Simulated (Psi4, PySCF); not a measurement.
The PySCF input:
```python
from pyscf import gto, scf, cc

mol = gto.M(
    atom='''
Al    0.000850   -0.011766   -0.012495
Cl    1.983085    0.463069    0.297457
Cl   -0.908628   -1.046014    1.521771
Cl   -1.139055    1.477021   -0.869770
N     0.102927   -1.424570   -1.512813
H    -0.821250   -1.769121   -1.787264
H     0.648163   -2.246330   -1.237916
H     0.539714   -1.058882   -2.363478
''',
    basis='sto-3g',
    charge=1,
    spin=1,
    verbose=4,
)

mf = scf.UHF(mol)
mf.kernel()

mycc = cc.CCSD(mf, frozen=21)
mycc.kernel()
et = mycc.ccsd_t()
print('E(CCSD(T)) = %.10f' % (mycc.e_tot + et))
```

Task: Convert this to an input for Psi4.

Result: This is not unique; one that fits is 
```
memory 2 GB

molecule mol {
1 2
  Al    0.000850   -0.011766   -0.012495
  Cl    1.983085    0.463069    0.297457
  Cl   -0.908628   -1.046014    1.521771
  Cl   -1.139055    1.477021   -0.869770
  N     0.102927   -1.424570   -1.512813
  H    -0.821250   -1.769121   -1.787264
  H     0.648163   -2.246330   -1.237916
  H     0.539714   -1.058882   -2.363478
}

set basis sto-3g
set reference uhf
set freeze_core true
set mp2_type conv
set scf_type pk
set puream true
set d_convergence 1e-8

energy('ccsd(t)')
print_variables()
```

Both were run: PySCF gave -1658.337034 Eh and Psi4 -1658.337034 Eh, 0.000 mEh apart.
